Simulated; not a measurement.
Two structures of C3H8Si, closed shell, reached by relaxing down either side of one saddle point (PBE0-D4/def2-TZVP). Energies are electronic, without zero-point energy. Program: an electronic-structure code. Basis: def2-TZVPP and def2-QZVPP. Cores are frozen in the correlated methods. Extrapolation: Hartree–Fock as exp(−7.88 √X), correlation as X^−2.97. First:

Si1  (-1.131, -0.003, 1.170)
C2  (-0.288, -1.494, 0.426)
H3  (-1.863, 0.770, 0.130)
H4  (-2.110, -0.409, 2.216)
H5  (-0.139, 0.909, 1.802)
C6  (1.152, 1.763, -1.277)
C7  (1.783, 1.047, -2.001)
H8  (0.249, -2.059, 1.191)
H9  (-1.017, -2.160, -0.041)
H10  (0.428, -1.177, -0.335)
H11  (0.591, 2.398, -0.633)
H12  (2.345, 0.414, -2.647)
(Å)

Second:

Si1  (-1.067, 0.822, 1.136)
C2  (0.676, -1.374, -0.606)
H3  (-2.207, -0.063, 0.764)
H4  (-1.614, 2.145, 1.535)
H5  (-0.402, 0.214, 2.323)
C6  (0.120, 1.057, -0.281)
C7  (0.771, 0.080, -0.912)
H8  (-0.010, -1.584, 0.217)
H9  (0.335, -1.933, -1.484)
H10  (1.659, -1.778, -0.341)
H11  (0.297, 2.076, -0.621)
H12  (1.443, 0.338, -1.730)
(Å)

Q: Which bonds change from the first to the second?

A: CH₆Si ([CH3][SiH3]) + C₂H₂ (C#C) → C₃H₈Si (CC=C[SiH3]); bonds formed: Si1–C6, C2–C7; bonds broken: Si1–C2.

Q: Give the saddle point's structure and its height above each. (Judge from chemistry; the value comes from the calculation.)

A: Computed: 3.159 eV above the first and 4.678 eV above the second (CCSD(T) at an estimated basis limit (MP2 extrapolated from triple and quadruple zeta, plus CCSD(T) − MP2 in triple zeta)).
Si1  (-0.687, 0.438, 0.738)
C2  (0.154, -1.263, 0.003)
H3  (-1.765, 0.283, -0.309)
H4  (-1.681, 0.475, 1.892)
H5  (0.514, 0.566, 1.646)
C6  (0.310, 1.537, -0.584)
C7  (0.810, 0.465, -1.012)
H8  (-0.445, -1.778, 0.776)
H9  (-0.185, -1.677, -0.946)
H10  (1.191, -1.506, 0.233)
H11  (0.353, 2.593, -0.787)
H12  (1.431, -0.132, -1.650)
(Å)

The T1 diagnostic stays at or below 0.022.

Labels in which every atom is bracketed show which atoms are joined, not bond orders.

For scale, one of the runs: CCSD(T)/def2-TZVPP, 247 basis functions (an equivalent command: `dft run in.yaml --threads 4`). Time: 95 s of wall clock on 4 CPU threads; the host was shared. Peak host memory: 5 GiB.
